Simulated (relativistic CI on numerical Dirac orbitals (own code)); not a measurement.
Th4+: N4,5 absorption edge

Computed with this model: Dirac-Coulomb-Breit CI, separate exchange-only KLI orbitals for each configuration, model QED (radiative potential, 1s self-energy scaled to tabulated hydrogen-like ionisation energies), valence Slater integrals scaled by 0.8, multiplet model of core-to-valence dipole absorption; configurations [Xe] 4f14 5d10 6s2 6p6 → [Kr] 4d9 4f14 5s2 5p6 5d10 5f 6s2 6p6; 300 K; Lorentzian 4.5 eV and Gaussian 0.5 eV FWHM. Energies are those of the free ion, without screening or charge transfer. The branching ratio is the share of the lower-energy edge in the whole absorption, uncertain by about 0.02 where the edges overlap. S is read from ⟨S²⟩ = S(S + 1).

free ion: ground-state S = 0.00, centroid 695.03 eV, branching ratio 0.648. Peaks (eV, height): 682.0 (100), 719.0 (55).

The statistical ratio of this edge is 3/5 = 0.600. Values above it arise where the holes sit mainly in the j = l + 1/2 valence subshell or the ground state has high spin; values below it where core-valence Coulomb terms move weight to the upper edge, as in nearly empty shells. At deep edges of heavy elements the radial integrals of the two core levels differ, which raises the baseline.

Strongest unbroadened transitions for free ion:

| Energy (eV) | Relative strength |
| --- | --- |
| 680.73 | 0.5 |
| 682.05 | 100.0 |
| 718.93 | 54.7 |
